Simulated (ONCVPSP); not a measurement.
## Which change was made? (U, ONCV)

ONCVPSP 4.0.1 input, shortened (lines: element, Z, core and valence counts, functional; n l f; lmax; l rc ep ncon nbas qcut; lloc lpopt rc5 dvloc0; l nproj debl; icmod fcfact rcfact), PBE, scalar-relativistic:

```
  U 92.00   13    5        4      upf
    1    0    2.00
    2    0    2.00
    2    1    6.00
    3    0    2.00
    3    1    6.00
    3    2   10.00
    4    0    2.00
    4    1    6.00
    4    2   10.00
    4    3   14.00
    5    0    2.00
    5    1    6.00
    5    2   10.00
    5    3    3.00
    6    0    2.00
    6    1    6.00
    6    2    1.00
    7    0    2.00
    3
    0    2.40    0.00    3    7    6.10
    1    2.30    0.00    5    8    5.30
    2    3.90    0.00    4    9    3.60
    3    1.80    0.00    4    9    9.70
    4    5    1.55   -1.00
    0    2    3.70
    1    2    0.50
    2    2    3.60
    3    2    0.50
    1    0.70    0.00
```

In the p channel the program set the typed energies aside and used -0.854, 0.250 Ha.

Cutoffs, loose and tight: the cutoffs (Ha) at which the residual kinetic energy of the hardest occupied pseudo-wave falls to 1 and 0.1 mHa per electron. They do not see the model core or the augmentation charge, which bear on the density cutoff. Test errors are all-electron minus pseudo excitation energies from the reference, over the configurations 5f3 6s2 6p6 6d1 7s1; 5f3 6s2 6p6 6d1 7s0; 5f3 6s2 6p6 6d0 7s0; 5f2 6s2 6p6 6d2 7s2; variants that change the core or the reference have their own tests. The largest error is taken over the tests solved by every variant that gives reliable tests at all, those not shown here included: 5f2 6s2 6p6 6d2 7s2; 5f3 6s2 6p6 6d1 7s0; 5f3 6s2 6p6 6d1 7s1.

The base gives: outcome: generated, projector energies reset by the program; cutoff, loose: 36 Ha; cutoff, tight: 40 Ha; bound ghosts: s; GHOST(+) flags above zero: p, d; largest test error (meV): -19.

Q: After one change the result is: outcome: failed: ERROR pspot: first pseudo wave function has node, program will stop. Which change was it?
A. s: qcut 5.2; p: qcut 4.5; d: qcut 3; f: qcut 8.2
B. s: qcut 4.4; p: qcut 3.8; d: qcut 2.6; f: qcut 6.9
C. s: qcut 7.7; p: qcut 6.7; d: qcut 4.5; f: qcut 12.2

A: C. The others give: s: qcut 5.2; p: qcut 4.5; d: qcut 3; f: qcut 8.2 → outcome: generated, projector energies reset by the program; cutoff, loose: 30 Ha; cutoff, tight: 36 Ha; bound ghosts: s; GHOST(+) flags above zero: p, d; largest test error (meV): -89 | s: qcut 4.4; p: qcut 3.8; d: qcut 2.6; f: qcut 6.9 → outcome: generated, projector energies reset by the program; cutoff, loose: 68 Ha; cutoff, tight: 108 Ha; bound ghosts: s; GHOST(+) flags above zero: p, d; largest test error (meV): -98.

Run times: 4 timed runs behind this (1 unconverged or failed) lasted 0.34 to 7.5 s of wall time each, on one thread (processor not recorded).
